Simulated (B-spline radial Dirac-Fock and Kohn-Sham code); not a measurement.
Kohn-Sham estimates against Dirac-Fock for the levels of Md⁶²⁺

System: the Md⁶²⁺ ion, [Kr] 4d3.

The density-functional columns are spherical, spin-unpolarised Dirac-Kohn-Sham results without Breit or QED terms: −ε is minus the orbital energy of the initial state and ΔSCF the difference of two total energies. The reference in the last column comes from Dirac-Fock (average of configuration) total-energy differences with a finite nucleus, the Breit interaction including its frequency dependence, and self-energy and vacuum-polarisation corrections. All numbers are from a radial B-spline solver, in eV; a selection of levels is shown. For the 1s level of heavy atoms much of the gap between ΔSCF and the reference is the Breit and QED part, -1031.6 eV here; for other levels the error of the functional can be larger.

```
     level    LDA −ε  LDA ΔSCF  Dirac-Fock
    K (1s)  149349.2  150297.2    149256.3
   L1 (2s)   31897.4   32114.7     32114.6
L2 (2p1/2)   31039.2   31316.4     31162.2
L3 (2p3/2)   24879.3   25089.9     25070.7
   M1 (3s)   10875.3   10962.8     11025.5
M2 (3p1/2)   10484.2   10578.0     10602.7
M3 (3p3/2)    8988.1    9069.2      9107.7
M4 (3d3/2)    8389.0    8483.3      8476.5
M5 (3d5/2)    8100.3    8190.7      8192.1
   N1 (4s)    5109.2    5154.7      5170.7
N2 (4p1/2)    4931.8    4978.4      4969.1
N3 (4p3/2)    4427.1    4468.9      4469.3
 N4,5 (4d)    4101.9    4145.2      4138.6
```

Values without a named source are computed, but for edge energies of neutral atoms, which are taken from tables.
